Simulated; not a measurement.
Results of a calculation; reference values are marked as such.
Ho3+, 64 electrons, occupied as [Xe] 4f10 (the NIST ground configuration). Code: a radial shooting solver on a logarithmic mesh with Libxc functionals. Model: scalar-relativistic Kohn-Sham, BLYP, spin-polarised, spherical densities, finite nucleus; open shells are filled with parallel spins first (spin-orbit coupling, left out, can overturn this in heavy ions); Fermi nuclear charge, rms radius 5.2022 fm.

Local quantities along the radius. ELF = 1/(1 + alpha^2) is the electron localisation function; alpha = (tau - tau_W)/tau_unif compares the Pauli kinetic energy density with that of the uniform gas (summed over spins). tau is taken from the large components.

```
   r/bohr * ELF (the largest magnitude, 0.999, reaches the edge; | marks zero)
 0.001547 |                                                      *
 0.002063 |                                                      *
 0.002774 |                                                      *
   0.0037 |                                                      *
 0.004934 |                                                      *
 0.006634 |                                                      *
 0.008849 |                                                     *
   0.0119 |                                                    *
  0.01587 |                                              *
  0.02116 |                              *
  0.02845 |                  *
  0.03795 |                      *
  0.05102 |                                    *
  0.06805 |                                       *
  0.09076 |                           *
    0.122 |                  *
   0.1628 |                                  *
   0.2171 |                                       *
   0.2919 |                *
   0.3893 |                     *
   0.5233 |                                       *
    0.698 |                             *
    0.931 |                 *
    1.252 |                            *
    1.669 |                                 *
    2.227 |                  *
    2.994 | *
    3.993 *
    5.368 *
```

On this mesh the ELF has minima near r = 0.028, 0.12, 0.34, 0.93 bohr, which separate the shells, and maxima near 0.059 (0.74), 0.19 (0.73), 0.52 (0.72), 1.4 (0.62).

Self-consistent cycle (total energy in hartree, residual of the potential): 1: -12596.40958, 2e+01; 2: -12611.23631, 7e+00; 3: -12614.25158, 1e+00; 4: -12613.97561, 2e+00; 5: -12614.50741, 4e-02; 6: -12614.51238, 4e-02; 7: -12614.51262, 2e-02; 8: -12614.51270, 7e-03; 9: -12614.51271, 2e-04; 10: -12614.51271, 2e-04; 11: -12614.51271, 5e-05; 12: -12614.51271, 1e-04; 13: -12614.51271, 4e-07; 14: -12614.51271, 3e-08; 15: -12614.51271, 2e-09.

Time and hardware: the run behind this took 0.28 s of wall time on one thread (processor not recorded).
